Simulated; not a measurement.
Reactions of `CC(F)C(F)(F)CF`.

Gas-phase electronic energies from the program, PBE0-D4/def2-TZVP geometries. CCSD(T)/CBS adds triple-zeta CCSD(T) − MP2 to the extrapolated MP2 energy (def2 sets, frozen cores). This one scheme is used for every species. Functionals use def2-TZVPP. B3LYP here is the variant with VWN-RPA as its local correlation; programs differ in this. One conformer a species, not always the lowest.

```csv
reaction,B3LYP-D4 (eV),PBE-D4 (eV)
`CC(F)C(F)(F)CF` + `FC(F)C(F)F` → `FCC(F)(F)C(F)(F)C(F)F` + `CCF`,0.32,0.30
`CC(F)C(F)(F)CF` + `F[SiH3]` → `CC(F)[SiH2]F` + `FCC(F)F`,0.04,0.01
`CC(F)C(F)(F)CF` + `CB(O)O` → `CB(O)OCF` + `CC(F)C(F)F`,0.17,0.19
`CC(F)C(F)(F)CF` + `C[SiH2]N` → `C[SiH2]NCF` + `CC(F)C(F)F`,0.07,0.06
`CC(F)C(F)(F)CF` + HCl → `CC(F)Cl` + `FCC(F)F`,0.31,0.27
```

Q: Give the CCSD(T)/CBS values in the same order. (An estimate is asked.)

A: The calculation gave: 0.33, 0.12, 0.26, 0.16, 0.39 eV.

Largest T1 diagnostic: 0.012, for `CB(O)OCF`.

Wall times of runs on species here: PBE0-D4/def2-TZVP vibrational analysis (11 runs), 1.5 s to 3.7 min each. They ran on 2 to 4 threads of various AMD EPYC and Arm Neoverse processors (where recorded), plus one NVIDIA H100 GPU for one of the runs. Some shared hosts and GPUs; development build.
